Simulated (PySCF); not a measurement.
`O[SiH2]/C(=C/CF)CCF`, C5H10F2OSi

Geometry:
```tsv
atom	x (Å)	y (Å)	z (Å)
O1	3.192	-0.168	0.360
Si2	1.891	-1.111	0.151
C3	0.363	-0.119	-0.358
C4	0.390	1.208	-0.438
C5	-0.749	2.105	-0.808
F6	-0.314	3.406	-0.914
C7	-0.895	-0.899	-0.638
C8	-1.672	-1.175	0.645
F9	-2.122	0.000	1.201
H10	3.199	0.572	0.962
H11	2.322	-1.985	-0.932
H12	1.586	-1.850	1.382
H13	1.303	1.747	-0.223
H14	-1.184	1.845	-1.781
H15	-1.533	2.099	-0.042
H16	-0.641	-1.864	-1.079
H17	-1.546	-0.361	-1.329
H18	-1.040	-1.655	1.398
H19	-2.560	-1.786	0.453
```

Method used: PySCF 2.14.0, GIAO KT1/6-31G magnetisability, rotational g tensor and spin-rotation constants, non-relativistic, gas phase. Geometry: GFN2-xTB.

(1) How diamagnetic is it, and how anisotropic?

(2) Split it along the inertial axes a, b, c into diamagnetic and paramagnetic parts about the centre of mass, with the quadrupole moment.

(3) And the rotational g tensor?

Results:

(1) Isotropic -1342 × 10⁻³⁰ J/T², or -80.8 × 10⁻⁶ cm³/mol; principal values -1407, -1379, -1238 × 10⁻³⁰ J/T², anisotropy 157 × 10⁻³⁰ J/T² (root of half the summed squared differences of the principal values). The susceptibility is in cgs units.

(2) 
| axis | χ (10⁻⁶ cm³/mol) | diamagnetic (10⁻⁶ cm³/mol) | paramagnetic (10⁻⁶ cm³/mol) | summed x² of all electrons (Å²) | quadrupole Θ (D Å) |
| --- | --- | --- | --- | --- | --- |
| a | -76.3 | -1010.8 | 934.4 | 272.3 | -10.17 |
| b | -83.1 | -1331.3 | 1248.2 | 196.8 | +2.40 |
| c | -83.0 | -1990.0 | 1907.0 | 41.5 | +7.77 |

Anisotropies 2χaa − χbb − χcc = +13.3 and 2χbb − χaa − χcc = -6.8 × 10⁻⁶ cm³/mol. Θ is traceless in Buckingham's convention.

(3) 
| axis | rotational constant (GHz) | g | nuclear part | electronic part |
| --- | --- | --- | --- | --- |
| a | 1.2849 | -0.0185 | 0.5456 | -0.5640 |
| b | 0.9424 | -0.0139 | 0.5388 | -0.5526 |
| c | 0.6050 | -0.0098 | 0.5322 | -0.5420 |

Asymmetric top; isotopes 12C, 19F, 1H, 16O, 28Si; no vibrational averaging.

Timing: the PySCF run behind this (19 atoms in its input) took 48 s (wall time) on one thread of Arm Neoverse N1, with a peak memory of 0.55 GiB. The host was shared with other jobs, which can slow a run.
